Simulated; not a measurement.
Results of a calculation; reference values are marked as such.
All-electron atom: Ag VI in [Kr] 4d(3/2: 3, 5/2: 3) (the NIST ground configuration). Level of theory: Dirac Kohn-Sham, relativistic LDA (MacDonald-Vosko exchange, VWN5 correlation), spin-unpolarised, spherical densities, finite nucleus; Fermi nuclear charge, rms radius 4.5454 fm (a radial shooting solver on a logarithmic mesh with Libxc functionals).

Unscreened Slater integrals over Kohn-Sham orbitals (eV). Large and small components are both included.

\begin{tabular}{lr}
integral & value \\ \hline
F0(4d5/2,4d5/2) & 21.125 \\
F2(4d5/2,4d5/2) & 10.751 \\
F4(4d5/2,4d5/2) & 7.1253 \\
F0(4d5/2,4d3/2) & 21.217 \\
F2(4d5/2,4d3/2) & 10.794 \\
G2(4d5/2,4d3/2) & 10.788 \\
G4(4d5/2,4d3/2) & 7.1497 \\
F0(4d5/2,4p3/2) & 22.845 \\
F2(4d5/2,4p3/2) & 11.575 \\
G1(4d5/2,4p3/2) & 14.689 \\
G3(4d5/2,4p3/2) & 9.0722 \\
F0(4d5/2,4p1/2) & 23.099 \\
G3(4d5/2,4p1/2) & 9.0276 \\
F0(4d3/2,4d3/2) & 21.311 \\
F2(4d3/2,4d3/2) & 10.840 \\
F0(4d3/2,4p3/2) & 22.964 \\
F2(4d3/2,4p3/2) & 11.657 \\
G1(4d3/2,4p3/2) & 14.811 \\
G3(4d3/2,4p3/2) & 9.1507 \\
F0(4d3/2,4p1/2) & 23.223 \\
G1(4d3/2,4p1/2) & 14.791 \\
F0(4p3/2,4p3/2) & 25.089 \\
F2(4p3/2,4p3/2) & 13.188 \\
F0(4p3/2,4p1/2) & 25.434 \\
G2(4p3/2,4p1/2) & 13.327 \\
F0(4p1/2,4p1/2) & 25.799 \\
\end{tabular}

The run behind this needed 0.14 s of wall time on one thread (processor not recorded).
